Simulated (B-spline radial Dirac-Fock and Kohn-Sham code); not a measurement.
## Elastic scattering of 59.8 eV electrons by the free livermorium atom

Model: relativistic (Dirac) partial waves in the static field of the Dirac-Fock atom with Furness-McCarthy exchange, without polarisation or absorption potentials. Program: a radial finite-basis atomic code. Below a few hundred eV the neglected polarisation potential matters, most of all at small angles.

| θ (°) | dσ/dΩ (a₀²/sr) | Sherman function |
| --- | --- | --- |
| 0 | 81.3 | 0.000 |
| 0.5 | 81.2 | -0.001 |
| 1 | 81.0 | -0.002 |
| 2 | 80.1 | -0.003 |
| 4 | 76.7 | -0.007 |
| 8 | 64.6 | -0.014 |
| 12 | 49.2 | -0.023 |
| 16 | 34.4 | -0.032 |
| 24 | 14.7 | -0.037 |
| 32 | 7.26 | 0.052 |
| 45 | 6.01 | 0.257 |
| 60 | 4.06 | 0.344 |
| 75 | 1.31 | 0.045 |
| 90 | 1.83 | -0.516 |
| 105 | 1.77 | -0.454 |
| 120 | 0.722 | -0.242 |
| 135 | 0.685 | 0.158 |
| 150 | 0.472 | 0.138 |
| 165 | 0.209 | 0.046 |
| 180 | 0.326 | 0.000 |

Q: What integrated cross sections go with this distribution?

A: The total elastic cross section is 49.2 a₀², the first transport cross section 18.3 a₀² and the second, weighted with (3/2) sin²θ, 29.1 a₀². The mean deflection is ⟨1 − cos θ⟩ = 0.372, and 14 % of the collisions scatter beyond 90°.

On this grid of angles the cross section has minima near 75°, 165°, from interference among the few low partial waves with large phase shifts.

Values without a named source are computed, but for edge energies of neutral atoms, which are taken from tables.
